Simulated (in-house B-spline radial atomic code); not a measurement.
The numbers below are computed, except where a source is named.
# C6 from the polarisability at imaginary frequency: Ra²⁺

BLYP linear response of the closed shell [Xe] 4f14 5d10 6s2 6p6, from a B-spline radial code for spherical atoms; scalar-relativistic (spin-free one-electron X2C), finite nucleus, no spin-orbit coupling; shells from n = 4 respond.

The dispersion coefficient of two like species is C6 = (3/π) ∫ α(iu)² du from 0 to ∞.

| u (hartree) | α(iu) (bohr³) |
| --- | --- |
| 0 | 13.81 |
| 0.156 | 13.27 |
| 0.364 | 11.38 |
| 0.624 | 8.657 |
| 1.04 | 5.548 |
| 1.56 | 3.512 |
| 2.34 | 2.116 |
| 3.64 | 1.172 |
| 5.2 | 0.7011 |
| 7.79 | 0.3779 |
| 13 | 0.1686 |
| 26 | 0.05635 |

Task: Fit one oscillator, α(iu) = α(0)/(1 + u²/ω²), through u = 1.04 and estimate C6.

Result: From α(0)/α(iu) − 1 = 13.81/5.548 − 1 = 1.4892, ω = u/√1.4892 = 0.8522 hartree (23.2 eV). London's formula gives C6 = (3/4) α(0)² ω = 0.75 × 13.81² × 0.8522 = 121.9 hartree·bohr⁶, and the oscillator holds f = α(0) ω² = 10.03 electrons, of a sum of oscillator strengths of 65.7.

Task: How does that compare with the full integral?

Result: The program's quadrature over all excitations gives C6 = 123.7, so the single oscillator is off by -1.5 %. At the last point the fit gives α = 0.0148 against 0.0564: higher excitations, and deeper shells where there are any, keep the true curve higher at large u.

Time and hardware: the run behind this took 3.6 s of wall time on one thread of Intel Xeon Platinum 8559C (Emerald Rapids). The host was shared with other jobs, which can slow a run.
